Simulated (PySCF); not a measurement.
Molfile (atoms numbered from 1):
```
C5H7FSi2
     RDKit          3D

 15 14  0  0  0  0  0  0  0  0999 V2000
    4.6201    0.7434    0.1017 C   0  0  0  0  0  0  0  0  0  0  0  0
    3.4313    0.8489    0.2505 C   0  0  0  0  0  0  0  0  0  0  0  0
    1.5961    0.9813    0.4615 Si  0  0  0  0  0  4  0  0  0  0  0  0
    0.6068   -0.8118   -0.6234 Si  0  0  0  0  0  4  0  0  0  0  0  0
   -1.2298   -0.6859   -0.4191 C   0  0  0  0  0  0  0  0  0  0  0  0
   -2.4233   -0.5953   -0.2809 C   0  0  0  0  0  0  0  0  0  0  0  0
   -3.8544   -0.4544   -0.0943 C   0  0  0  0  0  0  0  0  0  0  0  0
   -4.1584    0.6688    0.6474 F   0  0  0  0  0  0  0  0  0  0  0  0
    5.6616    0.6576   -0.0259 H   0  0  0  0  0  0  0  0  0  0  0  0
    1.3515    1.0022    1.9105 H   0  0  0  0  0  0  0  0  0  0  0  0
    1.2152    2.2879   -0.0929 H   0  0  0  0  0  0  0  0  0  0  0  0
    0.8353   -0.8479   -2.0751 H   0  0  0  0  0  0  0  0  0  0  0  0
    0.9688   -2.1288   -0.0806 H   0  0  0  0  0  0  0  0  0  0  0  0
   -4.3637   -0.3432   -1.0601 H   0  0  0  0  0  0  0  0  0  0  0  0
   -4.2616   -1.3146    0.4523 H   0  0  0  0  0  0  0  0  0  0  0  0
  1  2  3  0
  2  3  1  0
  3  4  1  0
  4  5  1  0
  5  6  3  0
  6  7  1  0
  7  8  1  0
  1  9  1  0
  3 10  1  0
  3 11  1  0
  4 12  1  0
  4 13  1  0
  7 14  1  0
  7 15  1  0
M  END
```

A single conformation, equivalent nuclei averaged, no solvent model, relativity neglected. σ from GIAO-PBE0/pcSseg-1; geometry from GFN2-xTB; PySCF 2.14.0 with density-fitted response routines.

**Question.** List the cross peaks expected in HSQC, COSY and HMBC spectra.

**Answer.** 

HSQC (one-bond C–H):
| δH | δC |
| --- | --- |
| 5.34 (H14/H15) | 74.0 (C7) |
| 1.92 (H9) | 106.7 (C1) |

COSY cross peaks (H two or three bonds apart, from the bond graph; peaks can be absent where the dihedral angle is near 90°):
| δH | δH |
| --- | --- |
| 4.48 (H10/H11) | 4.45 (H12/H13) |

HMBC (two and three bonds, from the bond graph):
| δH | δC |
| --- | --- |
| 5.34 (H14/H15) | 112.2 (C6), 92.7 (C5) |
| 4.48 (H10/H11) | 106.7 (C1), 92.7 (C5), 82.8 (C2) |
| 4.45 (H12/H13) | 112.2 (C6), 92.7 (C5), 82.8 (C2) |
| 1.92 (H9) | 82.8 (C2) |

Chemical shifts δ = σref − σ; TMS for ¹H (σref 31.72), ¹³C (σref 186.93), all at this level.

Shifts are as computed. Against solution values, carbons near 30 ppm lie about +3 ppm off and those near 130 ppm about +5 ppm. Of 1309 compounds with measured shifts, 239 miss one by over three times the rms of a fit or turn the order of signals round; such compounds aren't used in these exercises.

The PBE0/pcSseg-1 NMR shielding run behind this (15 atoms in its input) needed 49 s of wall time on one thread of Arm Neoverse N1, with a peak memory of 0.81 GiB. The host was shared, so the time is rough.
